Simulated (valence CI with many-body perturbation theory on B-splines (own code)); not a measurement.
**Hyperfine factors and g values of Md XXXVII**

Computed by relativistic CI+MBPT: five valence electrons over a frozen Dirac-Fock core [Kr] 4d10 4f14, radial functions for each j: 9 s, 9 p, 8 d, 6 f, 3 g, 1 h, with the one-electron correlation potential Σ1, the two-electron term Σ2, the three-electron term Σ3, Breit, model QED; selected CI, second order for the rest (own B-spline code, finite nucleus).

No measured spectrum was set against this ion. As an estimate, large intervals hold to a few tenths of a per cent, small ones and those within an open d or f shell to about a per cent. The list stops below the first excitations out of the core.

A/g_I is the dipole constant over the nuclear g factor μ/I (μ in nuclear magnetons, uniformly magnetised nucleus), B/Q the quadrupole constant per barn. Both hold the static response of the core; the bare values leave it out. Large factors of s and p1/2 electrons are usually good to 5 to 10 %; those of open d and f shells near neutrality can be off by tens of per cent, and small factors of p3/2, d and f electrons come from cancelling terms and can be off by a factor of two or in sign, in half-filled shells by more. B is blank for J = 1/2, where it vanishes, and for nearly pure S terms. Energies count from the lowest level.

Levels are named by their leading jj configuration (3d3/2^4 stands for four electrons in 3d with j = 3/2), which in mixed levels can hold well under half, so a name can repeat and another be missing.

| Level | E (cm⁻¹) | g | A/g_I (MHz) | A/g_I bare | B/Q (MHz/b) | B/Q bare |
| --- | --- | --- | --- | --- | --- | --- |
| (5s^2 5p1/2^2 5p3/2) J=3/2 | 0 | 1.347 | 46900 | 43000 | 108000 | 103000 |
| (5s^2 5p1/2 5p3/2^2) J=3/2 | 1021500 | 1.462 | -131000 | -128000 | 9200 | 8820 |
| (5s^2 5p1/2 5p3/2^2) J=5/2 | 1052500 | 1.197 | 226000 | 217000 | 109 | 140 |
| (5s^2 5p1/2^2 5d3/2) J=3/2 | 1073600 | 0.788 | 23800 | 22600 | 19000 | 17000 |
| (5s^2 5p1/2 5p3/2^2) J=1/2 | 1093200 | 0.661 | 942000 | 908000 |  |  |
| (5s^2 5p1/2^2 5d5/2) J=5/2 | 1300300 | 1.205 | 11800 | 11200 | 11100 | 9150 |
| (5s 5p1/2^2 5p3/2^2) J=5/2 | 1722700 | 1.471 | 540000 | 518000 | 26000 | 24900 |
| (5s 5p1/2^2 5p3/2^2) J=1/2 | 1810100 | 2.055 | 2500000 | 2410000 |  |  |
| (5s 5p1/2^2 5p3/2^2) J=3/2 | 1817700 | 1.185 | -433000 | -419000 | -18300 | -17600 |

Cost: the calculation behind this needed 2.6 min on one thread of Arm Neoverse V1. The host was shared, so the time is rough.
